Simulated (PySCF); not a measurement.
Level of theory: delta-SCF UKS SCAN, pcX-2 on the ionised atom, pcseg-1 elsewhere, spin-free X2C (PySCF 2.14.0). Geometries: PBE0-D3(BJ)/def2-SVP; isolated species, one conformer each. Values against the vacuum level. 2p3/2 and 2p1/2 are the ΔSCF energy of one spin-free 2p hole plus the eigenvalues of a spin–orbit and ligand-field matrix of the shell.

(1) Rank by computed C 1s binding energy, lowest first.
A. C2 in `[CH:1]#[C:2][C@@H:3]1[CH2:4][Si@@H:5]([NH2:6])[CH2:7][C@@H:8]1[CH3:9]`
B. C7 in `[CH2:1]=[C:2]([SiH2:3]/[N:4]=[CH:5]/[CH3:6])[CH:7]1[CH2:8][CH2:9]1`
C. C3 in `[CH:1]#[C:2][C@@H:3]1[CH2:4][Si@@H:5]([NH2:6])[CH2:7][C@H:8]1[CH3:9]`
D. C2 in `[F:1][CH:2]([F:3])[C:4]1([C@H:5]2[CH2:6][NH:7]2)[CH2:8][CH2:9]1`

(2) Rank by computed Si 1s binding energy, lowest first.
A. Si5 in `[CH3:1][C:2](=[O:3])[NH:4][SiH:5]1[CH2:6][SiH2:7][CH2:8]1`
B. Silicon in `O=C[SiH2]Cl`
C. Silicon in `C#C[C@@H]1C[Si@@H](N)C[C@@H]1C`
D. Si3 in `[SiH3:1][O:2][SiH2:3][SiH3:4]`

(3) Order these sites by rising Si 2p3/2 binding energy.
A. Si7 in `[CH3:1][C:2](=[O:3])[NH:4][SiH:5]1[CH2:6][SiH2:7][CH2:8]1`
B. Si1 in `[SiH3:1][O:2][SiH2:3][SiH3:4]`
C. Silicon in `C(=O)[SiH2]Cl`

## Answers

(1) A (290.25 eV), B (290.55 eV), C (291.00 eV), D (295.38 eV).

From the lowest up, the atoms are bonded to: C (triple bond) and C (290.25); 3 C and H (290.55); 3 C and H (291.00); 2 F, C and H (295.38).

(2) C (1846.11 eV), A (1846.63 eV), D (1847.14 eV), B (1848.05 eV).

The highest is bonded to Cl, C and 2 H, the lowest to N, 2 C and H; the range is 1.94 eV.

(3) A (106.42 eV), B (107.61 eV), C (108.24 eV).

The highest is bonded to Cl, C and 2 H, the lowest to 2 C and 2 H; the range is 1.82 eV.

1 of these hole states is spin-contaminated (⟨S²⟩ 0.87, against 0.75; counted from 0.85) and less certain.

Time and hardware: 7 timed runs behind this (inputs of 7 to 22 atoms) took 32 s to 6 min of wall time each (median 3 min), on one thread of various Arm Neoverse and Intel Xeon processors (where recorded). Some hosts were shared, so the times are rough.
